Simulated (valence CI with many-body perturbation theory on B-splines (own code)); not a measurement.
# E1 transitions of Lr89+

Method: valence CI with perturbative core correlation (CI+MBPT): four valence electrons over a frozen Dirac-Fock core [Ne], a basis of 11 s, 11 p, 9 d, 7 f, 5 g, 2 h, 1 i functions for each j, with the one-electron correlation potential Σ1, the two-electron term Σ2, the three-electron term Σ3, Breit, model QED; selected CI, second order for the rest (own B-spline code, finite nucleus).

No measured spectrum was set against this ion. As an estimate, large intervals hold to a few tenths of a per cent, small ones and those within an open d or f shell to about a per cent.

Lines 151 to 200 of 274 in falling wavelength, among levels below 40082 × 10³ cm⁻¹, chosen from the strongest by gf and those to the six lowest levels. Wavelengths and rates use the calculated energies. Electric multipoles are in the length gauge, E1 and E2 with the static RPA response of the core. Weak lines are less certain than strong ones. Lines between different terms over intervals too small for the method are left out, as are lines whose strength nearly cancels. The highest levels of a list are the least certain.

Levels are named by their leading jj configuration (3d3/2^4 stands for four electrons in 3d with j = 3/2), which in mixed levels can hold well under half, so a name can repeat and another be missing. Letters in brackets count levels of one name in rising energy.

| λ vac (nm) | Upper | Lower | A (s⁻¹) | S (a.u.) with core polarisation | S without |
| --- | --- | --- | --- | --- | --- |
| 0.5619 | (3p1/2^2 3p3/2^2) J=0 | (3s 3p1/2^2 3p3/2) J=1 | 1.84e+13 | 1.61e-03 | 1.63e-03 |
| 0.5619 | (3p1/2^2 3p3/2 3d3/2) J=2 | (3s 3p1/2^2 3d3/2) J=1 | 2.33e+13 | 1.02e-02 | 1.03e-02 |
| 0.5614 | (3s 3p1/2 3p3/2 3d3/2) J=3 [b] | (3s^2 3p1/2 3d3/2) J=2 | 1.82e+13 | 1.11e-02 | 1.12e-02 |
| 0.5613 | (3s 3p1/2 3p3/2 3d5/2) J=3 [d] | (3s^2 3p1/2 3d5/2) J=3 | 1.73e+13 | 1.05e-02 | 1.06e-02 |
| 0.5612 | (3s 3p1/2 3p3/2^2) J=1 [a] | (3s^2 3p1/2 3p3/2) J=1 | 1.51e+13 | 3.95e-03 | 3.99e-03 |
| 0.5608 | (3s 3p1/2 3p3/2 3d5/2) J=2 [c] | (3s^2 3p1/2 3d5/2) J=2 | 5.21e+12 | 2.27e-03 | 2.29e-03 |
| 0.5602 | (3s 3p1/2 3p3/2 3d5/2) J=3 [d] | (3s^2 3p1/2 3d5/2) J=2 | 2.47e+13 | 1.50e-02 | 1.52e-02 |
| 0.5601 | (3s 3p1/2 3p3/2 3d5/2) J=1 [c] | (3s^2 3p1/2 3d5/2) J=2 | 3.61e+12 | 9.40e-04 | 9.49e-04 |
| 0.5600 | (3s 3p1/2 3p3/2 3d3/2) J=2 [b] | (3s 3p1/2^2 3p3/2) J=2 | 1.77e+12 | 7.68e-04 | 7.75e-04 |
| 0.5600 | (3p1/2^2 3p3/2 3d3/2) J=1 | (3s 3p1/2^2 3d3/2) J=1 | 6.54e+12 | 1.70e-03 | 1.72e-03 |
| 0.5593 | (3s 3p1/2 3p3/2 3d3/2) J=1 [b] | (3s^2 3p1/2 3d3/2) J=2 | 1.52e+13 | 3.93e-03 | 3.97e-03 |
| 0.5586 | (3p1/2^2 3p3/2 3d3/2) J=3 | (3s 3p1/2^2 3d3/2) J=2 | 6.21e+13 | 3.74e-02 | 3.78e-02 |
| 0.5585 | (3s 3p1/2 3p3/2 3d3/2) J=3 [c] | (3s^2 3p1/2 3d3/2) J=2 | 4.93e+13 | 2.97e-02 | 3.00e-02 |
| 0.5581 | (3s 3p1/2 3p3/2^2) J=1 [b] | (3s^2 3p1/2 3p3/2) J=2 | 6.40e+13 | 1.65e-02 | 1.67e-02 |
| 0.5580 | (3s 3p1/2 3p3/2 3d3/2) J=1 [c] | (3s^2 3p1/2 3d3/2) J=2 | 5.71e+13 | 1.47e-02 | 1.49e-02 |
| 0.5579 | (3s 3p1/2 3p3/2 3d3/2) J=1 [b] | (3s 3p1/2^2 3p3/2) J=1 | 3.00e+12 | 7.73e-04 | 7.81e-04 |
| 0.5568 | (3s 3p1/2 3p3/2 3d5/2) J=2 [d] | (3s^2 3p1/2 3d5/2) J=3 | 5.12e+13 | 2.18e-02 | 2.20e-02 |
| 0.5566 | (3s 3p1/2 3p3/2 3d3/2) J=1 [c] | (3s 3p1/2^2 3p3/2) J=1 | 2.06e+11 | 5.27e-05 | 5.33e-05 |
| 0.5562 | (3s 3p1/2 3p3/2 3d3/2) J=2 [d] | (3s^2 3p1/2 3d3/2) J=2 | 1.60e+13 | 6.80e-03 | 6.88e-03 |
| 0.5560 | (3s 3p1/2 3p3/2 3d3/2) J=2 [c] | (3s 3p1/2^2 3p3/2) J=2 | 5.81e+12 | 2.46e-03 | 2.49e-03 |
| 0.5558 | (3s 3p1/2 3p3/2 3d5/2) J=2 [d] | (3s^2 3p1/2 3d5/2) J=2 | 1.37e+13 | 5.79e-03 | 5.85e-03 |
| 0.5550 | (3s 3p1/2 3p3/2^2) J=1 [b] | (3s^2 3p1/2 3p3/2) J=1 | 1.50e+13 | 3.79e-03 | 3.83e-03 |
| 0.5548 | (3s 3p1/2 3p3/2 3d3/2) J=2 [d] | (3s 3p1/2^2 3p3/2) J=1 | 3.74e+12 | 1.58e-03 | 1.59e-03 |
| 0.5542 | (3s 3p1/2 3p3/2 3d3/2) J=2 [f] | (3s^2 3p1/2 3d3/2) J=1 | 1.37e+14 | 5.76e-02 | 5.82e-02 |
| 0.5520 | (3s 3p1/2 3p3/2 3d3/2) J=3 [b] | (3s 3p1/2^2 3p3/2) J=2 | 4.09e+13 | 2.38e-02 | 2.41e-02 |
| 0.5515 | (3s^2 3p3/2 3d3/2) J=3 | (3s^2 3p1/2 3p3/2) J=2 | 5.21e+13 | 3.02e-02 | 3.05e-02 |
| 0.5500 | (3s 3p1/2 3p3/2 3d3/2) J=1 [b] | (3s 3p1/2^2 3p3/2) J=2 | 4.44e+13 | 1.09e-02 | 1.11e-02 |
| 0.5492 | (3s 3p1/2 3p3/2 3d3/2) J=3 [c] | (3s 3p1/2^2 3p3/2) J=2 | 1.35e+13 | 7.73e-03 | 7.82e-03 |
| 0.5488 | (3s 3p1/2 3p3/2 3d3/2) J=1 [c] | (3s 3p1/2^2 3p3/2) J=2 | 1.04e+13 | 2.54e-03 | 2.57e-03 |
| 0.5487 | (3s 3p1/2 3d3/2^2) J=1 [a] | (3s 3p1/2^2 3d3/2) J=2 | 3.75e+13 | 9.16e-03 | 9.27e-03 |
| 0.5485 | (3s 3p1/2 3p3/2 3d3/2) J=2 [e] | (3s^2 3p1/2 3d3/2) J=2 | 3.73e+13 | 1.52e-02 | 1.53e-02 |
| 0.5483 | (3s^2 3d3/2 3d5/2) J=3 | (3s^2 3p1/2 3d5/2) J=3 | 7.11e+13 | 4.05e-02 | 4.10e-02 |
| 0.5473 | (3s^2 3d3/2 3d5/2) J=3 | (3s^2 3p1/2 3d5/2) J=2 | 3.41e+13 | 1.93e-02 | 1.95e-02 |
| 0.5472 | (3s 3p1/2 3p3/2 3d3/2) J=2 [e] | (3s 3p1/2^2 3p3/2) J=1 | 2.98e+13 | 1.20e-02 | 1.22e-02 |
| 0.5469 | (3s 3p1/2 3p3/2 3d3/2) J=2 [d] | (3s 3p1/2^2 3p3/2) J=2 | 6.84e+13 | 2.76e-02 | 2.79e-02 |
| 0.5467 | (3s^2 3p3/2 3d3/2) J=1 | (3s^2 3p1/2 3p3/2) J=2 | 6.62e+12 | 1.60e-03 | 1.62e-03 |
| 0.5467 | (3s 3p1/2 3p3/2 3d3/2) J=1 [d] | (3s^2 3p1/2 3d3/2) J=2 | 9.20e+11 | 2.23e-04 | 2.25e-04 |
| 0.5460 | (3s^2 3d3/2 3d5/2) J=4 | (3s^2 3p1/2 3d5/2) J=3 | 8.74e+13 | 6.31e-02 | 6.39e-02 |
| 0.5459 | (3s^2 3p3/2 3d3/2) J=2 | (3s^2 3p1/2 3p3/2) J=2 | 1.03e+14 | 4.14e-02 | 4.19e-02 |
| 0.5457 | (3s 3p1/2 3d3/2^2) J=1 [a] | (3s 3p1/2^2 3d3/2) J=1 | 3.69e+13 | 8.87e-03 | 8.97e-03 |
| 0.5456 | (3s 3p1/2 3d3/2^2) J=1 [b] | (3s 3p1/2^2 3d3/2) J=2 | 1.55e+13 | 3.73e-03 | 3.77e-03 |
| 0.5454 | (3s 3p1/2 3p3/2 3d3/2) J=1 [d] | (3s 3p1/2^2 3p3/2) J=1 | 1.18e+14 | 2.84e-02 | 2.87e-02 |
| 0.5452 | (3s^2 3d3/2 3d5/2) J=2 | (3s^2 3p1/2 3d5/2) J=3 | 2.52e+13 | 1.01e-02 | 1.02e-02 |
| 0.5450 | (3s 3p1/2 3d3/2^2) J=0 | (3s 3p1/2^2 3d3/2) J=1 | 9.32e+13 | 7.45e-03 | 7.53e-03 |
| 0.5449 | (3s^2 3d3/2^2) J=0 [b] | (3s^2 3p1/2 3d3/2) J=1 | 2.02e+14 | 1.61e-02 | 1.63e-02 |
| 0.5443 | (3s 3p1/2 3d3/2^2) J=2 [b] | (3s 3p1/2^2 3d3/2) J=2 | 1.03e+14 | 4.12e-02 | 4.16e-02 |
| 0.5442 | (3s^2 3d3/2 3d5/2) J=2 | (3s^2 3p1/2 3d5/2) J=2 | 8.08e+13 | 3.22e-02 | 3.25e-02 |
| 0.5441 | (3s^2 3d3/2^2) J=0 [a] | (3s 3p1/2^2 3p3/2) J=1 | 8.20e+13 | 6.51e-03 | 6.59e-03 |
| 0.5439 | (3s^2 3p3/2 3d3/2) J=0 | (3s^2 3p1/2 3p3/2) J=1 | 8.60e+13 | 6.83e-03 | 6.91e-03 |
| 0.5438 | (3s^2 3p3/2 3d3/2) J=1 | (3s^2 3p1/2 3p3/2) J=1 | 1.07e+14 | 2.54e-02 | 2.57e-02 |

Run time: the run behind this took 2.9 min of wall time on one thread of Arm Neoverse V2. The host was shared, so the time is rough.
